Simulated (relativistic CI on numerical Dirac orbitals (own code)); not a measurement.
Radial parameters of Ra LVII

Computed by Dirac-Coulomb-Breit CI, orbitals from a KLI potential per configuration, model QED, unscaled Slater integrals (own radial code, finite nucleus).

Slater integrals F^k, G^k are unscaled and averaged over j, outside the closed core [Ar] 3d10; ζ comes from projecting the Hamiltonian with its Breit term on Σ l·s of the shell.

- 4s²4p²: F^2(4p,4p) = 317650, ζ(4p) = 1.3248e+06 cm⁻¹; <r>(4p) = 0.3169, <r^2>(4p) = 0.1141 (bohr units).
- 4s4p³: F^2(4p,4p) = 317640, G^1(4s,4p) = 415590, ζ(4p) = 1.3241e+06 cm⁻¹; <r>(4s) = 0.3069, <r^2>(4s) = 0.1062, <r>(4p) = 0.3169, <r^2>(4p) = 0.1141 (bohr units).
- 4s²4p4d: ζ(4p) = 1.3261e+06, F^2(4p,4d) = 314510, G^1(4p,4d) = 384730, G^3(4p,4d) = 247770, ζ(4d) = 163850 cm⁻¹; <r>(4p) = 0.317, <r^2>(4p) = 0.1141, <r>(4d) = 0.3136, <r^2>(4d) = 0.1126 (bohr units).

Averages of the first 10 configurations, taken without configuration mixing, which lowers the lowest level and can move excited configurations by several eV; other configurations of the list can lie among them:

```csv
Configuration,Parity,States,Average energy above the lowest level (eV)
4s²4p²,even,15,328.6
4s4p³,odd,40,631.7
4s²4p4d,odd,60,652.3
4p⁴,even,15,949.1
4s²4d²,even,45,980.0
4s²4p4f,even,84,906.9
4s4p²4d,even,300,949.2
4s²4f²,even,91,1486.9
4s4p²4f,odd,420,1204.1
4p²4d²,even,675,1575.7
```

Timing: the calculation behind this took 0.7 s of wall time on one thread (processor not recorded).
